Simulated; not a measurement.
## Nudged elastic band run: C₂H₆FNSSi

Input:

```yaml
crystal:
  periodic: [false, false, false]
  atoms:
    - { symbol: F, position_ang: [0.247087, -2.918227, -1.146118] }
    - { symbol: Si, position_ang: [0.627958, -1.615923, -0.269167] }
    - { symbol: C, position_ang: [-0.521408, -0.78015, 0.894749] }
    - { symbol: "N", position_ang: [-0.337269, -0.23009, -0.462506] }
    - { symbol: C, position_ang: [-0.305916, 1.142859, -0.761761] }
    - { symbol: S, position_ang: [0.942133, 2.143292, 0.166751] }
    - { symbol: H, position_ang: [2.112632, -1.582859, -0.15674] }
    - { symbol: H, position_ang: [-1.537534, -1.150059, 1.15135] }
    - { symbol: H, position_ang: [-0.0525, -0.183425, 1.715212] }
    - { symbol: H, position_ang: [-0.035182, 1.292724, -1.829089] }
    - { symbol: H, position_ang: [-1.298517, 1.622673, -0.602031] }
    - { symbol: H, position_ang: [0.235517, 2.203985, 1.33315] }
basis:
  gaussian: { orbitals: def2-SVP }
hamiltonian:
  xc: lda
neb:
  order_check: false
  images: 9
  f_tol: 0.03
  max_iterations: 60
  final_atoms:
    - { symbol: F, position_ang: [0.21082396, -3.08786316, -1.14635647] }
    - { symbol: Si, position_ang: [0.62632583, -1.85013776, -0.18658995] }
    - { symbol: C, position_ang: [-0.54463868, -1.08608404, 1.01537048] }
    - { symbol: "N", position_ang: [-0.1949553, -0.37670412, -0.2489055] }
    - { symbol: C, position_ang: [-0.48957309, 0.88424171, -0.69588151] }
    - { symbol: S, position_ang: [0.69835924, 2.07424294, -0.40354342] }
    - { symbol: H, position_ang: [2.10808472, -1.93878753, -0.02309377] }
    - { symbol: H, position_ang: [-1.59661638, -1.44142208, 1.09383707] }
    - { symbol: H, position_ang: [-0.18701116, -0.6157169, 1.96198669] }
    - { symbol: H, position_ang: [0.37397325, 3.05420552, -1.3085464] }
    - { symbol: H, position_ang: [-1.5464734, 1.21633825, -0.69811517] }
    - { symbol: H, position_ang: [0.618702, 3.11248717, 0.67363797] }
  initial_path:
    images:
      - { positions_ang: [[0.247087, -2.918227, -1.146118], [0.627958, -1.615923, -0.269167], [-0.521408, -0.78015, 0.894749], [-0.337269, -0.23009, -0.462506], [-0.305916, 1.142859, -0.761761], [0.942133, 2.143292, 0.166751], [2.112632, -1.582859, -0.15674], [-1.537534, -1.150059, 1.15135], [-0.0525, -0.183425, 1.715212], [-0.035182, 1.292724, -1.829089], [-1.298517, 1.622673, -0.602031], [0.235517, 2.203985, 1.33315]] }
      - { positions_ang: [[0.11386031, -2.75893005, -1.19331413], [0.59756319, -1.65568846, -0.24402762], [-0.47114487, -0.75761824, 0.93780786], [-0.1452619, -0.20838112, -0.36273051], [-0.27508831, 1.07417975, -0.7773608], [0.75633505, 2.21743544, 0.09554789], [2.07439892, -1.7123592, -0.17408784], [-1.48537329, -1.0364851, 1.14027794], [0.00462493, -0.283561, 1.79988242], [0.05316548, 1.44947375, -1.81156766], [-1.28570359, 1.41605684, -0.66318422], [0.13962508, 2.20067741, 1.28655666]] }
      - { positions_ang: [[-0.01936637, -2.5996331, -1.24051026], [0.56716838, -1.69545392, -0.21888824], [-0.42088175, -0.73508648, 0.98086671], [0.0467452, -0.18667224, -0.26295501], [-0.24426061, 1.00550049, -0.7929606], [0.5705371, 2.29157888, 0.02434478], [2.03616583, -1.84185941, -0.19143567], [-1.43321258, -0.92291121, 1.12920589], [0.06174985, -0.38369701, 1.88455284], [0.14151297, 1.60622349, -1.79404631], [-1.27289017, 1.20944069, -0.72433744], [0.04373316, 2.19736981, 1.23996332]] }
      - { positions_ang: [[-0.15259306, -2.44033615, -1.28770639], [0.53677358, -1.73521937, -0.19374885], [-0.37061862, -0.71255472, 1.02392557], [0.23875229, -0.16496335, -0.16317952], [-0.21343292, 0.93682124, -0.8085604], [0.38473916, 2.36572231, -0.04685834], [1.99793275, -1.97135961, -0.20878351], [-1.38105188, -0.80933731, 1.11813383], [0.11887478, -0.48383301, 1.96922326], [0.22986045, 1.76297324, -1.77652497], [-1.26007676, 1.00282453, -0.78549066], [-0.05215876, 2.19406222, 1.19336998]] }
      - { positions_ang: [[-0.28581974, -2.2810392, -1.33490252], [0.50637877, -1.77498483, -0.16860947], [-0.3203555, -0.69002296, 1.06698443], [0.43075939, -0.14325447, -0.06340403], [-0.18260522, 0.86814198, -0.8241602], [0.19894121, 2.43986575, -0.11806145], [1.95969966, -2.10085981, -0.22613135], [-1.32889117, -0.69576342, 1.10706177], [0.17599971, -0.58396902, 2.05389368], [0.31820793, 1.91972299, -1.75900363], [-1.24726335, 0.79620837, -0.84664388], [-0.14805069, 2.19075462, 1.14677665]] }
      - { positions_ang: [[-0.41904643, -2.12174226, -1.38209865], [0.47598396, -1.81475029, -0.14347009], [-0.27009237, -0.6674912, 1.11004328], [0.62276649, -0.12154559, 0.03637147], [-0.15177753, 0.79946273, -0.83976], [0.01314326, 2.51400919, -0.18926456], [1.92146658, -2.23036002, -0.24347919], [-1.27673046, -0.58218952, 1.09598971], [0.23312463, -0.68410502, 2.13856409], [0.40655541, 2.07647274, -1.74148228], [-1.23444994, 0.58959221, -0.9077971], [-0.24394261, 2.18744703, 1.10018331]] }
      - { positions_ang: [[-0.29307235, -2.31496644, -1.33495021], [0.50605233, -1.82182778, -0.15209406], [-0.32500163, -0.75120977, 1.09110872], [0.45922213, -0.17257729, -0.02068393], [-0.21933664, 0.81641852, -0.8109843], [0.15018646, 2.42605594, -0.23212033], [1.9587902, -2.17204552, -0.1994021], [-1.34070764, -0.75403603, 1.09555918], [0.14909747, -0.6704274, 2.10324861], [0.40003898, 2.27201929, -1.65489511], [-1.29685463, 0.71494142, -0.86586071], [-0.07141369, 2.37245506, 1.01487424]] }
      - { positions_ang: [[-0.16709827, -2.50819062, -1.28780178], [0.53612071, -1.82890528, -0.16071803], [-0.3799109, -0.83492834, 1.07217416], [0.29567777, -0.223609, -0.07773932], [-0.28689575, 0.83337432, -0.78220861], [0.28722965, 2.33810269, -0.2749761], [1.99611383, -2.11373102, -0.15532502], [-1.40468483, -0.92588255, 1.09512865], [0.06507032, -0.65674977, 2.06793313], [0.39352255, 2.46756585, -1.56830793], [-1.35925932, 0.84029063, -0.82392432], [0.10111523, 2.55746309, 0.92956517]] }
      - { positions_ang: [[-0.0411242, -2.7014148, -1.24065334], [0.56618908, -1.83598277, -0.16934201], [-0.43482016, -0.91864691, 1.0532396], [0.13213342, -0.27464071, -0.13479472], [-0.35445486, 0.85033012, -0.75343291], [0.42427285, 2.25014944, -0.31783187], [2.03343746, -2.05541653, -0.11124793], [-1.46866201, -1.09772906, 1.09469813], [-0.01895684, -0.64307215, 2.03261765], [0.38700612, 2.66311241, -1.48172076], [-1.42166401, 0.96563984, -0.78198794], [0.27364416, 2.74247111, 0.8442561]] }
      - { positions_ang: [[0.08484988, -2.89463898, -1.19350491], [0.59625745, -1.84306026, -0.17796598], [-0.48972942, -1.00236547, 1.03430504], [-0.03141094, -0.32567241, -0.19185011], [-0.42201398, 0.86728591, -0.72465721], [0.56131605, 2.16219619, -0.36068764], [2.07076109, -1.99710203, -0.06717085], [-1.5326392, -1.26957557, 1.0942676], [-0.102984, -0.62939452, 1.99730217], [0.38048968, 2.85865897, -1.39513358], [-1.4840687, 1.09098905, -0.74005155], [0.44617308, 2.92747914, 0.75894703]] }
      - { positions_ang: [[0.21082396, -3.08786316, -1.14635647], [0.62632583, -1.85013776, -0.18658995], [-0.54463868, -1.08608404, 1.01537048], [-0.1949553, -0.37670412, -0.2489055], [-0.48957309, 0.88424171, -0.69588151], [0.69835924, 2.07424294, -0.40354342], [2.10808472, -1.93878753, -0.02309377], [-1.59661638, -1.44142208, 1.09383707], [-0.18701116, -0.6157169, 1.96198669], [0.37397325, 3.05420552, -1.3085464], [-1.5464734, 1.21633825, -0.69811517], [0.618702, 3.11248717, 0.67363797]] }
```

Run as:

```bash
$ dft run input.yaml --threads 2 --pin off --max-ram 3072MiB --backend cpu --events-out ev --progress --plain --runs-dir out
```

Output, in part (warnings, iteration lines):

```
NEB end point (image 0): max|allowed force component| = 8.853e-3 eV/Å (the criterion of neb.relax_end_points is 1.000e-2)
NEB end point (image 10): max|allowed force component| = 9.301e-3 eV/Å (the criterion of neb.relax_end_points is 1.000e-2)
NEB iter   1: max|band force component| = 5.874e0 eV/Å  barrier→ = 6.2365 eV  barrier← = 3.4677 eV  Δτ_max = 0.2000 Å  (334 SCF iters)
NEB iter   2: max|band force component| = 2.732e0 eV/Å  barrier→ = 4.5391 eV  barrier← = 1.7703 eV  Δτ_max = 0.2000 Å  (311 SCF iters)
NEB iter   3: max|band force component| = 4.834e0 eV/Å  barrier→ = 3.7249 eV  barrier← = 0.9561 eV  Δτ_max = 0.0994 Å  (309 SCF iters)
NEB iter   4: max|band force component| = 1.842e0 eV/Å  barrier→ = 3.6248 eV  barrier← = 0.8560 eV  Δτ_max = 0.1968 Å  (276 SCF iters)
NEB iter   5: max|band force component| = 2.179e0 eV/Å  barrier→ = 3.4997 eV  barrier← = 0.7309 eV  Δτ_max = 0.1016 Å  (290 SCF iters)
NEB iter   6: max|band force component| = 8.704e-1 eV/Å  barrier→ = 3.3170 eV  barrier← = 0.5482 eV  Δτ_max = 0.2000 Å  (276 SCF iters)
NEB iter   7: max|band force component| = 6.267e-1 eV/Å  barrier→ = 3.6096 eV  barrier← = 0.8408 eV  Δτ_max = 0.2000 Å  (280 SCF iters)
NEB iter   8: max|band force component| = 1.053e0 eV/Å  barrier→ = 3.6963 eV  barrier← = 0.9275 eV  Δτ_max = 0.1001 Å  (290 SCF iters)
NEB iter   9: max|band force component| = 6.846e-1 eV/Å  barrier→ = 3.5085 eV  barrier← = 0.7397 eV  Δτ_max = 0.0999 Å  (287 SCF iters)
NEB iter  10: max|band force component| = 5.174e-1 eV/Å  barrier→ = 3.3627 eV  barrier← = 0.5939 eV  Δτ_max = 0.0996 Å  (276 SCF iters)
NEB iter  11: max|band force component| = 1.079e0 eV/Å  barrier→ = 3.5739 eV  barrier← = 0.8050 eV  CI = image 6  Δτ_max = 0.1001 Å  (277 SCF iters)
NEB iter  12: max|band force component| = 4.179e-1 eV/Å  barrier→ = 3.6266 eV  barrier← = 0.8578 eV  CI = image 6  Δτ_max = 0.1484 Å  (272 SCF iters)
NEB iter  13: max|band force component| = 4.568e-1 eV/Å  barrier→ = 3.6225 eV  barrier← = 0.8537 eV  CI = image 6  Δτ_max = 0.0745 Å  (276 SCF iters)
NEB iter  14: max|band force component| = 3.139e-1 eV/Å  barrier→ = 3.6103 eV  barrier← = 0.8415 eV  CI = image 6  Δτ_max = 0.0746 Å  (273 SCF iters)
NEB iter  15: max|band force component| = 2.495e-1 eV/Å  barrier→ = 3.6016 eV  barrier← = 0.8327 eV  CI = image 6  Δτ_max = 0.1494 Å  (277 SCF iters)
NEB iter  16: max|band force component| = 1.862e-1 eV/Å  barrier→ = 3.5883 eV  barrier← = 0.8195 eV  CI = image 6  Δτ_max = 0.2000 Å  (270 SCF iters)
NEB iter  17: max|band force component| = 1.639e-1 eV/Å  barrier→ = 3.5725 eV  barrier← = 0.8037 eV  CI = image 6  Δτ_max = 0.2000 Å  (269 SCF iters)
NEB iter  18: max|band force component| = 2.337e-1 eV/Å  barrier→ = 3.5594 eV  barrier← = 0.7906 eV  CI = image 6  Δτ_max = 0.1005 Å  (267 SCF iters)
NEB iter  19: max|band force component| = 1.476e-1 eV/Å  barrier→ = 3.5531 eV  barrier← = 0.7843 eV  CI = image 6  Δτ_max = 0.1004 Å  (267 SCF iters)
NEB iter  20: max|band force component| = 1.901e-1 eV/Å  barrier→ = 3.5475 eV  barrier← = 0.7787 eV  CI = image 6  Δτ_max = 0.0502 Å  (268 SCF iters)
NEB iter  21: max|band force component| = 1.313e-1 eV/Å  barrier→ = 3.5444 eV  barrier← = 0.7756 eV  CI = image 6  Δτ_max = 0.0501 Å  (276 SCF iters)
NEB iter  22: max|band force component| = 1.304e-1 eV/Å  barrier→ = 3.5417 eV  barrier← = 0.7729 eV  CI = image 6  Δτ_max = 0.0501 Å  (279 SCF iters)
NEB iter  23: max|band force component| = 1.291e-1 eV/Å  barrier→ = 3.5386 eV  barrier← = 0.7698 eV  CI = image 6  Δτ_max = 0.1004 Å  (278 SCF iters)
NEB iter  24: max|band force component| = 1.115e-1 eV/Å  barrier→ = 3.5331 eV  barrier← = 0.7643 eV  CI = image 6  Δτ_max = 0.1394 Å  (273 SCF iters)
NEB iter  25: max|band force component| = 1.019e-1 eV/Å  barrier→ = 3.5250 eV  barrier← = 0.7562 eV  CI = image 6  Δτ_max = 0.1764 Å  (268 SCF iters)
NEB iter  26: max|band force component| = 8.882e-2 eV/Å  barrier→ = 3.5168 eV  barrier← = 0.7480 eV  CI = image 6  Δτ_max = 0.1184 Å  (274 SCF iters)
NEB iter  27: max|band force component| = 1.445e-1 eV/Å  barrier→ = 3.5112 eV  barrier← = 0.7424 eV  CI = image 6  Δτ_max = 0.0589 Å  (275 SCF iters)
NEB iter  28: max|band force component| = 1.850e-1 eV/Å  barrier→ = 3.5081 eV  barrier← = 0.7393 eV  CI = image 6  Δτ_max = 0.0294 Å  (278 SCF iters)
NEB iter  29: max|band force component| = 9.760e-2 eV/Å  barrier→ = 3.5071 eV  barrier← = 0.7383 eV  CI = image 6  Δτ_max = 0.0590 Å  (280 SCF iters)
NEB iter  30: max|band force component| = 9.660e-2 eV/Å  barrier→ = 3.5049 eV  barrier← = 0.7361 eV  CI = image 6  Δτ_max = 0.0294 Å  (281 SCF iters)
NEB iter  31: max|band force component| = 7.079e-2 eV/Å  barrier→ = 3.5038 eV  barrier← = 0.7350 eV  CI = image 6  Δτ_max = 0.0294 Å  (256 SCF iters)
NEB iter  32: max|band force component| = 6.172e-2 eV/Å  barrier→ = 3.5028 eV  barrier← = 0.7340 eV  CI = image 6  Δτ_max = 0.0589 Å  (271 SCF iters)
NEB iter  33: max|band force component| = 4.960e-2 eV/Å  barrier→ = 3.5009 eV  barrier← = 0.7321 eV  CI = image 6  Δτ_max = 0.0810 Å  (276 SCF iters)
NEB iter  34: max|band force component| = 4.841e-2 eV/Å  barrier→ = 3.4981 eV  barrier← = 0.7293 eV  CI = image 6  Δτ_max = 0.1101 Å  (277 SCF iters)
NEB iter  35: max|band force component| = 6.911e-2 eV/Å  barrier→ = 3.4949 eV  barrier← = 0.7261 eV  CI = image 6  Δτ_max = 0.0902 Å  (283 SCF iters)
NEB iter  36: max|band force component| = 1.625e-1 eV/Å  barrier→ = 3.4922 eV  barrier← = 0.7234 eV  CI = image 6  Δτ_max = 0.0450 Å  (272 SCF iters)
NEB iter  37: max|band force component| = 1.074e-1 eV/Å  barrier→ = 3.4893 eV  barrier← = 0.7205 eV  CI = image 6  Δτ_max = 0.0450 Å  (270 SCF iters)
NEB iter  38: max|band force component| = 9.304e-2 eV/Å  barrier→ = 3.4875 eV  barrier← = 0.7187 eV  CI = image 6  Δτ_max = 0.0683 Å  (278 SCF iters)
NEB iter  39: max|band force component| = 1.130e-1 eV/Å  barrier→ = 3.4847 eV  barrier← = 0.7159 eV  CI = image 6  Δτ_max = 0.0342 Å  (269 SCF iters)
NEB iter  40: max|band force component| = 9.054e-2 eV/Å  barrier→ = 3.4820 eV  barrier← = 0.7132 eV  CI = image 6  Δτ_max = 0.0342 Å  (264 SCF iters)
NEB iter  41: max|band force component| = 8.974e-2 eV/Å  barrier→ = 3.4798 eV  barrier← = 0.7110 eV  CI = image 6  Δτ_max = 0.0684 Å  (274 SCF iters)
NEB iter  42: max|band force component| = 9.937e-2 eV/Å  barrier→ = 3.4752 eV  barrier← = 0.7064 eV  CI = image 6  Δτ_max = 0.0684 Å  (277 SCF iters)
NEB iter  43: max|band force component| = 1.116e-1 eV/Å  barrier→ = 3.4700 eV  barrier← = 0.7012 eV  CI = image 6  Δτ_max = 0.0684 Å  (284 SCF iters)
NEB iter  44: max|band force component| = 1.279e-1 eV/Å  barrier→ = 3.4649 eV  barrier← = 0.6961 eV  CI = image 6  Δτ_max = 0.0685 Å  (290 SCF iters)
NEB iter  45: max|band force component| = 2.104e-1 eV/Å  barrier→ = 3.4605 eV  barrier← = 0.6916 eV  CI = image 6  Δτ_max = 0.0342 Å  (288 SCF iters)
NEB iter  46: max|band force component| = 1.262e-1 eV/Å  barrier→ = 3.4573 eV  barrier← = 0.6885 eV  CI = image 6  Δτ_max = 0.0683 Å  (275 SCF iters)
NEB iter  47: max|band force component| = 2.378e-1 eV/Å  barrier→ = 3.4543 eV  barrier← = 0.6855 eV  CI = image 6  Δτ_max = 0.0344 Å  (289 SCF iters)
NEB iter  48: max|band force component| = 1.320e-1 eV/Å  barrier→ = 3.4480 eV  barrier← = 0.6791 eV  CI = image 6  Δτ_max = 0.0342 Å  (275 SCF iters)
NEB iter  49: max|band force component| = 1.092e-1 eV/Å  barrier→ = 3.4456 eV  barrier← = 0.6768 eV  CI = image 6  Δτ_max = 0.0342 Å  (267 SCF iters)
NEB iter  50: max|band force component| = 1.080e-1 eV/Å  barrier→ = 3.4429 eV  barrier← = 0.6741 eV  CI = image 6  Δτ_max = 0.0343 Å  (277 SCF iters)
NEB iter  51: max|band force component| = 9.281e-2 eV/Å  barrier→ = 3.4396 eV  barrier← = 0.6708 eV  CI = image 6  Δτ_max = 0.0343 Å  (291 SCF iters)
NEB iter  52: max|band force component| = 7.033e-2 eV/Å  barrier→ = 3.4363 eV  barrier← = 0.6675 eV  CI = image 6  Δτ_max = 0.0343 Å  (283 SCF iters)
NEB iter  53: max|band force component| = 5.712e-2 eV/Å  barrier→ = 3.4338 eV  barrier← = 0.6650 eV  CI = image 6  Δτ_max = 0.0681 Å  (283 SCF iters)
NEB iter  54: max|band force component| = 3.355e-1 eV/Å  barrier→ = 3.4313 eV  barrier← = 0.6625 eV  CI = image 6  Δτ_max = 0.0343 Å  (288 SCF iters)
NEB iter  55: max|band force component| = 1.535e-1 eV/Å  barrier→ = 3.4279 eV  barrier← = 0.6591 eV  CI = image 6  Δτ_max = 0.0683 Å  (275 SCF iters)
NEB iter  56: max|band force component| = 1.486e0 eV/Å  barrier→ = 3.4270 eV  barrier← = 0.6582 eV  CI = image 6  Δτ_max = 0.0344 Å  (283 SCF iters)
NEB iter  57: max|band force component| = 2.086e-1 eV/Å  barrier→ = 3.4265 eV  barrier← = 0.6577 eV  CI = image 6  Δτ_max = 0.0688 Å  (284 SCF iters)
NEB iter  58: max|band force component| = 9.433e-2 eV/Å  barrier→ = 3.4182 eV  barrier← = 0.6494 eV  CI = image 6  Δτ_max = 0.0687 Å  (286 SCF iters)
NEB iter  59: max|band force component| = 1.204e-1 eV/Å  barrier→ = 3.4094 eV  barrier← = 0.6406 eV  CI = image 6  Δτ_max = 0.0343 Å  (288 SCF iters)
NEB iter  60: max|band force component| = 1.353e-1 eV/Å  barrier→ = 3.4044 eV  barrier← = 0.6356 eV  CI = image 6  Δτ_max = 0.0343 Å  (285 SCF iters)
Error: NEB band did not converge after 60 iterations: max|band force component| = 1.35e-1 eV/Å (threshold 3.0e-2); raise `neb.max_iterations` in a new run, which can start from the last band evaluated (`neb.initial_path`, with `crystal.atoms` and `neb.final_atoms` set to its first and last images), …
```

The run ended unconverged. The band didn't meet its force threshold, so its energies are provisional: the largest band force was still 0.14 eV/Å, and over the last iterations the top moved between 3.40 and 3.42 eV. The orbitals stay closed-shell, which can raise the energy where a bond breaks towards radicals; this wasn't checked here.

Final band (atoms are numbered from 1 in the order of the input):

```
image  path coordinate (Å)  energy (eV)  C5–H10 (Å)  S6–H10 (Å)
    0                 0.00         0.00        1.11        2.38
    1                 1.00         0.03        1.11        2.37
    2                 2.01         0.10        1.11        2.35
    3                 3.01         0.13        1.12        2.34
    4                 4.02         0.46        1.14        2.15
    5                 5.02         3.15        1.73        1.64
    6                 6.02         3.40        2.31        1.39
    7                 6.96         3.09        2.34        1.36
    8                 7.91         2.88        2.36        1.36
    9                 8.85         2.79        2.39        1.37
   10                 9.80         2.77        2.41        1.37
```

The run took 4.8 min on 2 threads of AMD EPYC 9R45 96-Core Processor (Zen 5), with other jobs on the host, peak memory 0.18 GiB.
